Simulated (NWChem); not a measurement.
System: InH₃SOF₂; SMILES of its parts S.[F][In]([F])[OH]

Here is an NWChem input.

```
start job
memory heap 200 mb stack 900 mb global 1100 mb
geometry units angstroms noautoz
  In    -0.016363     0.463505     0.221266
  F      0.103705     1.626314    -1.346819
  F      1.713772    -0.247274     0.867287
  O     -1.532653     0.509930     1.508292
  H     -2.191157     1.164346     1.245662
  S     -0.152068    -2.118473    -0.705890
  H      1.044339    -2.052784    -0.057379
  H     -0.818981    -2.494508     0.410031
end
basis spherical
  * library def2-svp
end
ecp
  In library def2-ecp
end
dft
  xc rpbe cpbe96
  iterations 150
  mulliken
end
task dft energy
```

All runs use the structure optimised with PBE0/def2-SVP. Not confirmed as a minimum by frequencies. def2 effective core potentials on In; no spin-orbit coupling.

Question: Predict the main results of this run. (RPBE/def2-SVP with def2 effective core potentials on In.) Quantities: energy (Ha); highest occupied level (eV); orbital gap (eV); dipole (D).

Answer: 
```yaml
energy (Ha): -864.76
highest occupied level (eV): -6.68
orbital gap (eV): 4.16
dipole (D): 3.42
```
